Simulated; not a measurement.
All-electron atom: Es20+ in [Xe] 4f14 5d10 6s1 (the NIST ground configuration).

Calculated with a radial shooting solver on a logarithmic mesh with Libxc functionals: Dirac Kohn-Sham, exchange-only PBE, spin-unpolarised, spherical densities, finite nucleus; Fermi nuclear charge, rms radius 5.85 fm (estimated from 0.836 A^(1/3) + 0.57 fm).

Energy parts (eV):
part                   energy
total              -920762.24
kinetic            1177859.91
electron-nucleus  -2387686.61
Hartree             303399.01
exchange            -14334.55

Orbitals (lengths in bohr, moments of r in powers of bohr; <r^-3> diverges for s and p1/2):
| orbital | occ. | eigenvalue (eV) | <1/r> | <r> | <r^-3> | <r^4> | small-component weight |
|---|---|---|---|---|---|---|---|
| 1s1/2 | 2 | -139033.7 | 140.5 | 0.01220 | - | 1.315e-07 | 1.51e-01 |
| 2s1/2 | 2 | -27078.79 | 36.18 | 0.05032 | - | 0.00001713 | 3.62e-02 |
| 2p1/2 | 2 | -26231.70 | 36.24 | 0.04025 | - | 9.524e-06 | 3.65e-02 |
| 2p3/2 | 4 | -20682.97 | 24.82 | 0.05148 | 46280 | 0.00002060 | 2.98e-02 |
| 3s1/2 | 2 | -7323.525 | 13.05 | 0.1315 | - | 0.0006076 | 1.26e-02 |
| 3p1/2 | 2 | -6927.802 | 12.97 | 0.1229 | - | 0.0005063 | 1.26e-02 |
| 3p3/2 | 4 | -5624.392 | 9.943 | 0.1429 | 11870 | 0.0008854 | 1.06e-02 |
| 3d3/2 | 4 | -4999.465 | 9.846 | 0.1227 | 2127 | 0.0005493 | 1.05e-02 |
| 3d5/2 | 6 | -4747.102 | 9.285 | 0.1285 | 1563 | 0.0006410 | 1.00e-02 |
| 4s1/2 | 2 | -2263.120 | 5.610 | 0.2834 | - | 0.01181 | 4.72e-03 |
| 4p1/2 | 2 | -2079.014 | 5.507 | 0.2803 | - | 0.01175 | 4.62e-03 |
| 4p3/2 | 4 | -1725.028 | 4.468 | 0.3185 | 3280 | 0.01924 | 3.87e-03 |
| 4d3/2 | 4 | -1433.516 | 4.298 | 0.3121 | 562.0 | 0.01922 | 3.65e-03 |
| 4d5/2 | 6 | -1370.121 | 4.100 | 0.3230 | 400.7 | 0.02188 | 3.48e-03 |
| 4f5/2 | 6 | -986.9617 | 3.866 | 0.3053 | 103.9 | 0.02019 | 3.14e-03 |
| 4f7/2 | 8 | -969.3380 | 3.792 | 0.3105 | 96.30 | 0.02144 | 3.07e-03 |
| 5s1/2 | 2 | -840.0634 | 2.592 | 0.5681 | - | 0.1789 | 1.69e-03 |
| 5p1/2 | 2 | -762.8806 | 2.493 | 0.5823 | - | 0.2013 | 1.60e-03 |
| 5p3/2 | 4 | -665.8285 | 2.117 | 0.6517 | 911.7 | 0.3123 | 1.35e-03 |
| 5d3/2 | 4 | -549.1270 | 1.945 | 0.6922 | 142.4 | 0.4129 | 1.18e-03 |
| 5d5/2 | 6 | -533.2319 | 1.876 | 0.7119 | 101.6 | 0.4601 | 1.13e-03 |
| 6s1/2 | 1 | -414.2556 | 1.353 | 1.042 | - | 1.926 | 6.83e-04 |

The highest occupied level is 6s1/2 at -414.26 eV. The density falls to 0.001 e/bohr^3 at r = 1.90 bohr. The electron density at the nucleus is 1.12e+07 e/bohr^3. Summed over all electrons, <r^2> = 14.08 bohr^2, which gives a Langevin (diamagnetic) susceptibility term of -11.1 x 10^-6 cm^3/mol.

Time and hardware: the run behind this took 0.17 s of wall time on one thread (processor not recorded).
